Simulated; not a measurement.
Single points on Cu(CO)(OH) (CHCuO2).

```yaml
crystal:
  periodic: [false, false, false]
  atoms:
    - {symbol: Cu, position_ang: [-0.045857, 0.121950, -0.140486]}
    - {symbol: C, position_ang: [-0.078184, 0.174885, 1.636730]}
    - {symbol: O, position_ang: [-0.092152, 0.191464, 2.763537]}
    - {symbol: O, position_ang: [-0.044959, 0.150724, -1.906394]}
    - {symbol: H, position_ang: [0.261162, -0.639024, -2.353376]}
basis:
  gaussian: {orbitals: def2-SVP, initial_orbitals: start.molden}
hamiltonian: {xc: pbe, dispersion: d4}
scf: {omitted_lower_state_checks: [starts]}
output: {orbitals: {seedname: orbitals}}
```

The file start.molden holds the orbitals of an earlier run on this structure, at another level or in another basis.

```sh
$ dft run in.yaml --threads 4 --pin off --events-out ev --progress --plain --max-ram 3916MiB
```

Shortened log:

```
Functional definition: PBE
886 factors; their error is unknown
mean field evaluation 1: about -49765.7839 eV, gradient 1.3e1 eV
mean field evaluation 2: about -49766.2152 eV, gradient 7.7e-1 eV
mean field evaluation 4: about -49766.1838 eV, gradient 1.6e-1 eV
mean field -49766.18387727 eV, -1828.8735247586 hartree, gradient 5.7e-5 eV, S^2 0.000000; 0 other end points of the search recorded, 0 dependent functions left out
reference -49766.18393430 eV, -1828.8735268545 hartree; 26, 26 occupied and 52, 52 virtual orbitals, 886 factors
Total energy: -49766.26088328 eV, -1828.8763546775 hartree
Checks for a lower state left out: starts
```

Run time 0.96 s (4 threads of Intel Xeon on a shared host).

As the first input, with `gaussian: {orbitals: def2-TZVP, initial_orbitals: start.molden}`, `hamiltonian: {xc: {name: wB97X-V}}` (abridged; 6 s):

```
Functional definition: wB97X-V
mean field -49784.93185083 eV, -1829.5625000792 hartree, gradient 1.2e-5 eV, S^2 0.000000
Total energy: -49784.93184880 eV, -1829.5625000046 hartree
Checks for a lower state left out: starts
```

As the first input, with `gaussian: {orbitals: def2-TZVPD, initial_orbitals: start.molden}`, `hamiltonian: {xc: r2scan, dispersion: d4}` (abridged; 3.7 s):

```
Functional definition: r2SCAN
mean field -49788.64321337 eV, -1829.6988901369 hartree, gradient 2.4e-5 eV, S^2 0.000000
Total energy: -49788.66092992 eV, -1829.6995412082 hartree
Checks for a lower state left out: starts
```

As the first input, with `hamiltonian: {xc: pbe0, dispersion: d4}` (abridged; 1.5 s):

```
Functional definition: PBE0
mean field -49765.70790399 eV, -1828.8560330632 hartree, gradient 4.1e-5 eV, S^2 0.000000
Total energy: -49765.77256471 eV, -1828.8584093010 hartree
Checks for a lower state left out: starts
```

The first input with `gaussian: {orbitals: 6-31G}`, `hamiltonian: {xc: {name: B3LYP}, dispersion: d4}` (abridged; 1.2 s):

```
Functional definition: B3LYP
mean field evaluation 16: about -49779.9972 eV, gradient 1.2e-4 eV
mean field -49779.99719598 eV, -1829.3811548585 hartree, gradient 2.4e-5 eV, S^2 0.000000
Total energy: -49780.12331368 eV, -1829.3857895982 hartree
Checks for a lower state left out: starts
```

First input, but with `gaussian: {orbitals: def2-TZVP, initial_orbitals: start.molden}`, `hamiltonian: {xc: {name: LC-wPBE}}` (abridged; 2.4 s):

```
Functional definition: LC-wPBE
mean field -49782.16469001 eV, -1829.4608087948 hartree, gradient 1.4e-5 eV, S^2 0.000000
Total energy: -49782.16469002 eV, -1829.4608087951 hartree
Checks for a lower state left out: starts
```

As the first input, with `gaussian: {orbitals: def2-TZVP, initial_orbitals: start.molden}`, `hamiltonian: {xc: {name: BHLYP}, dispersion: d4}` (abridged; 2.5 s):

```
Functional definition: BHLYP
mean field -49786.35827822 eV, -1829.6149203189 hartree, gradient 8.1e-5 eV, S^2 0.000000
Total energy: -49786.45941500 eV, -1829.6186370271 hartree
Checks for a lower state left out: starts
```

Geometry: PBE0-D4/def2-TZVP.

The 6-31G sets use Cartesian d functions. LC-ωPBE has ω = 0.4 bohr⁻¹. B3LYP takes the VWN-RPA correlation.
